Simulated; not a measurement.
Saddle point of CH10AlNO, closed shell (CH₈AlN ([CH3][AlH2][NH3]) + H₂O → AlNH₆O ([NH2][AlH2][OH2]) + CH₄; bonds formed: Al1–O6, C2–H7; bonds broken: Al1–C2, H7–N8), PBE0-D4/def2-TZVP structure:

```json
{"atom": "Al1", "x (Å)": "-0.5113", "y (Å)": "0.0160", "z (Å)": "-0.0053"}
{"atom": "C2", "x (Å)": "0.7311", "y (Å)": "-1.7546", "z (Å)": "0.5146"}
{"atom": "H3", "x (Å)": "-1.2048", "y (Å)": "-0.5574", "z (Å)": "-1.3307"}
{"atom": "H4", "x (Å)": "-1.2083", "y (Å)": "0.2532", "z (Å)": "1.4175"}
{"atom": "H5", "x (Å)": "-2.1005", "y (Å)": "2.1168", "z (Å)": "0.1790"}
{"atom": "O6", "x (Å)": "-1.5333", "y (Å)": "1.9403", "z (Å)": "-0.5788"}
{"atom": "H7", "x (Å)": "1.2650", "y (Å)": "-0.4513", "z (Å)": "0.1347"}
{"atom": "N8", "x (Å)": "1.2422", "y (Å)": "0.7827", "z (Å)": "-0.2253"}
{"atom": "H9", "x (Å)": "1.2380", "y (Å)": "-2.3692", "z (Å)": "-0.2359"}
{"atom": "H10", "x (Å)": "1.2492", "y (Å)": "-1.8687", "z (Å)": "1.4718"}
{"atom": "H11", "x (Å)": "-0.2550", "y (Å)": "-2.2201", "z (Å)": "0.6578"}
{"atom": "H12", "x (Å)": "-2.1153", "y (Å)": "1.6644", "z (Å)": "-1.2945"}
{"atom": "H13", "x (Å)": "1.6029", "y (Å)": "0.9939", "z (Å)": "-1.1455"}
{"atom": "H14", "x (Å)": "1.6003", "y (Å)": "1.4538", "z (Å)": "0.4404"}
```

Energies are electronic, without zero-point energy. Barriers and step energies count from the start structure reached by relaxing down the imaginary mode; all methods use the PBE0-D4 structures, on which another method's saddle can fall below an end. Computed with an electronic-structure code (basis: def2-TZVPP, with def2-QZVPP for the basis limit); correlated methods freeze the cores. B3LYP uses VWN-RPA correlation. Extrapolation: Hartree–Fock as exp(−7.88 √X), correlation as X^−2.97.

```tsv
method	barrier (kJ/mol)	step energy (kJ/mol)
SPW92	115.7	13.0
PBE-D4	132.6	-1.6
BLYP-D4	145.4	-12.9
r2SCAN-D4	136.2	-10.1
B97M-V	153.4	-14.1
PBE0-D4	143.0	-3.7
B3LYP-D4	152.8	-13.9
r2SCAN0-D4	144.5	-10.4
BHLYP-D4	165.8	-17.4
CAM-B3LYP-D4	154.9	-14.8
wB97X-V	?	-13.1
wB97M-V	?	-13.8
B2PLYP	?	-17.6
PBE-QIDH	150.0	-8.9
RPA on PBE	153.1	-15.6
HF	197.3	-36.4
MP2	148.8	-14.7
CCSD	162.2	-16.7
CCSD(T)	155.3	-13.6
```

(1) Fill in the withheld barriers. (An estimate is asked for; the value comes from the calculation.)

T1 diagnostic: at most 0.010.

Answers

(1) By the calculation: wB97M-V 148.3; wB97X-V 152.1; B2PLYP 154.9 kJ/mol. Each is the energy of the saddle less that of the start structure, by the same method.

For comparison, the barrier by CCSD(T) at an estimated basis limit (MP2 extrapolated from triple and quadruple zeta, plus CCSD(T) − MP2 in triple zeta) is 153.1 kJ/mol.

Labels in which every atom is bracketed show which atoms are joined, not bond orders.

For scale, one of the runs: CCSD(T)/def2-TZVPP, 275 basis functions, launched by `dft run in.yaml --threads 8 --pin off --events-out ev --progress --plain --max-ram 19148MiB`. Hardware: 8 CPU threads of an Intel Xeon 6975P-C, shared host. Wall time 26 s; peak host memory 8.4 GiB.
